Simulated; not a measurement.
`CC[SiH]1CO1` + `C[O][Al]([OH])[OH]` → `C[O][Al]([OH])[O]C` + `C[SiH]1CO1`  (substitution at a C–C bond)

Program: an electronic-structure code. Geometries: PBE0-D4/def2-TZVP. ΔE: electronic, gas phase. CCSD(T)/CBS is the MP2 limit (def2-TZVPP, def2-QZVPP) plus CCSD(T) − MP2 in def2-TZVPP, frozen cores. DFT in def2-TZVPP. Each species was taken in one conformer, which may not be the lowest.

Problem. Is it downhill or uphill in electronic energy at CCSD(T)/CBS, and by how much? (Best estimate.)

Solution. The program gave: Uphill: ΔE = +58.0 kJ/mol.

Problem. What do these levels give: BLYP-D4, r2SCANh-D4, BHLYP-D4, r2SCANh, HF/def2-TZVPP, CCSD/CBS(def2)? (An estimate is asked.)

Solution. Computed: BLYP-D4 47.4, r2SCANh-D4 52.5, BHLYP-D4 47.5, r2SCANh 52.4, HF/def2-TZVPP 42.4, CCSD/CBS(def2) 56.8 kJ/mol.

Largest T1 diagnostic among the species: 0.013.

In def2-TZVPP, CCSD(T) changes the Hartree–Fock value by +13.4 kJ/mol (the triples alone add +1.2 kJ/mol) and MP2 changes it by +18.8 kJ/mol. At CCSD(T), def2-SVP lies −10.5 kJ/mol from the extrapolated value and def2-TZVPP −2.2 kJ/mol. Leaving LDA and LC-ωPBE aside and taking each functional with its dispersion term where it has one, the values, not all of them listed here, spread over 9.4 kJ/mol, from BLYP-D4 to PBE-QIDH.

Wall times of runs on species here (10 to 13 atoms): BLYP-D4/def2-TZVPP single point (4 runs), 1.7 to 2.6 s each; CCSD(T)/def2-TZVPP single point (4 runs), 1.7 to 6.8 min each. They ran on 2 to 4 threads of Arm Neoverse V1 or Arm Neoverse V2. The hosts were shared, so the times are rough. The program was a development build.
